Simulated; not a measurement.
`BC(=O)CO` + H₂ → `BC(C)=O` + H₂O at 700 K and 1 bar (hydrogenolysis of a C–O bond).

Program: an electronic-structure code. Geometries: PBE0-D4/def2-TZVP. ΔE: electronic, gas phase. CCSD(T)/CBS adds triple-zeta CCSD(T) − MP2 to the extrapolated MP2 energy (def2 sets, frozen cores). This one scheme is used for every species. Each species was taken in one conformer, which may not be the lowest. Close contacts that the SMILES don't draw, and that count in the energies: O···B 1.73 Å in `BC(=O)CO`; O···B 1.75 Å in `BC(C)=O`.

```tsv
species	CCSD(T)/CBS energy (Eh)	H − E (kJ/mol)	S (J/(mol·K))
`BC(=O)CO`	-254.20486	259.9	405.0
H₂	-1.17544	46.8	155.3
`BC(C)=O`	-179.04037	236.0	381.3
H₂O	-76.37941	80.5	218.4
```

H − E and S are ideal-gas, rigid-rotor, harmonic terms from PBE0-D4/def2-TZVP, for one conformer and one mirror image of each species. For small species the MP2-based limit differs from directly extrapolated CCSD(T) by up to some mEh (0.8 for H₂); such offsets cancel only in part. 1 Eh = 2625.50 kJ/mol, R = 8.31446 J/(mol·K).

Q: By hand: ΔE, ΔH, ΔS and ΔG.

A: ΔE = (-179.04037) + (-76.37941) − (-254.20486) − (-1.17544) = -0.03948 Eh = -103.7 kJ/mol. Δ(H − E) = 236.0 + 80.5 − 259.9 − 46.8 = 9.8, so ΔH = -93.9 kJ/mol. ΔS = 381.3 + 218.4 − 405.0 − 155.3 = 39.4 J/(mol·K). ΔG = -93.9 − 700 × (39.4)/1000 = -121.5 kJ/mol.

Q: By hand: the equilibrium constant, and the temperature at which ΔG would vanish if ΔH and ΔS stayed fixed.

A: log₁₀ K = −ΔG/(RT ln 10) = 9.1. ΔH and −TΔS have one sign here, so there is no such temperature.

ΔH outweighs TΔS. A doubt of 5 kJ/mol in ΔE shifts log₁₀ K by 0.4 here. Other conformers and mirror images would add mixing entropy, several J/(mol·K) or more a flexible species. These are equilibria of isolated gas molecules and say nothing of rates. Largest T1 diagnostic: 0.017 (customary marks: 0.02 for closed shells, 0.045 for open ones).

Wall times of runs on species here (2 to 10 atoms): PBE0-D4/def2-TZVP relaxation (4 runs), 0.15 to 45 s each; PBE0-D4/def2-TZVP vibrational analysis (4 runs), 0.15 s to 3.2 min each. They ran on 2 threads of Arm Neoverse V1 or Arm Neoverse V2 (where recorded). Some hosts were shared, and the program was a development build.
